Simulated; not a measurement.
One reagent, a row of partners

Four-centre ligand exchange: HF meets different compounds of Si. Each row is one chosen step, not always the lowest open to these reactants.

Gas-phase electronic energies, without zero-point energy, by CCSD(T) at an estimated basis limit (MP2 extrapolated from triple and quadruple zeta, plus CCSD(T) − MP2 in triple zeta); the program, def2-TZVPP and QZVPP, frozen cores, on PBE0-D4/def2-TZVP structures. Extrapolation: Hartree–Fock as exp(−7.88 √X), correlation as X^−2.97. All energies, in kJ/mol, count from the separated reactants, without counterpoise correction; the start and end structures are the complexes reached by relaxing down from the saddle, and deeper ones may exist. Brackets give SMILES, or, where every atom is bracketed, only which atoms are joined. Steps whose reference was doubtful or whose search ended elsewhere are left out.

| reactants | products | broken | formed | start structure | saddle | end structure | saddle by PBE-D4/TZ |
| --- | --- | --- | --- | --- | --- | --- | --- |
| CH₆Cl₂Si₂ ([CH3][Si]([SiH3])([Cl])[Cl]) + HF | CH₃Cl₂FSi ([CH3][Si]([F])([Cl])[Cl]) + SiH₄ | F–H, Si–Si | F–Si, H–Si | -8.2 | 161.0 | -150.9 | 114.3 |
| CH₅ClSi ([CH3][SiH2][Cl]) + HF | SiH₂ClF ([F][SiH2][Cl]) + CH₄ | C–Si, F–H | C–H, F–Si | -6.5 | 150.2 | -139.6 | 109.1 |
| SiNH₅ ([NH2][SiH3]) + HF | SiH₃F ([F][SiH3]) + NH₃ | F–H, N–Si | F–Si, H–N | -41.0 | 34.5 | -97.7 | 3.0 |
| CH₁₂O₃Si₄ ([CH3][Si]([O][SiH3])([O][SiH3])[O][SiH3]) + HF | CH₉FO₂Si₃ ([CH3][Si]([F])([O][SiH3])[O][SiH3]) + SiH₄O ([OH][SiH3]) | F–H, O–Si | F–Si, H–O | -28.6 | 95.0 | -45.5 | 68.5 |
| SiH₂Cl₂O ([OH][SiH]([Cl])[Cl]) + HF | SiHCl₂F ([F][SiH]([Cl])[Cl]) + H₂O | F–H, O–Si | F–Si, H–O | -25.5 | ? | -42.0 | 52.3 |
| Si₂H₅Cl ([SiH3][SiH2][Cl]) + HF | Si₂H₅F ([F][SiH2][SiH3]) + HCl | Cl–Si, F–H | Cl–H, F–Si | -14.2 | 112.0 | -40.8 | 77.4 |

Task: Fit a straight line of the saddle against the PBE-D4 saddle to the 5 complete rows, and use it to predict the missing value.

Result: Means: x̄ = 74.5, ȳ = 110.5. Σ(x − x̄)(y − ȳ) = 8915 and Σ(x − x̄)² = 7938, so the slope is 1.123 (correlation 0.99). For x = 52.3: y = 110.5 + 1.123 × (52.3 − (74.5)) = 85.6 kJ/mol. The calculation gives 80.6 kJ/mol, so the line misses by 5.0 kJ/mol.

Above its own start structure that saddle lies 106.1 kJ/mol.

Task: How do the PBE-D4 saddles lie against the coupled-cluster estimate?

Result: All lower, by 26.5 to 46.7 kJ/mol.

T1 diagnostic: at most 0.013.

For scale, one of the runs: CCSD(T)/def2-TZVPP, 505 basis functions, launched by `dft run in.yaml --threads 5 --pin off --events-out ev --progress --plain --max-ram 66560MiB --backend cuda --devices 0, --max-vram 37GiB`. The run took 64 s on 5 CPU threads of an AMD EPYC 7R13 and a share of one NVIDIA H100 (shared host), with 2.4 GiB of host memory at its peak.
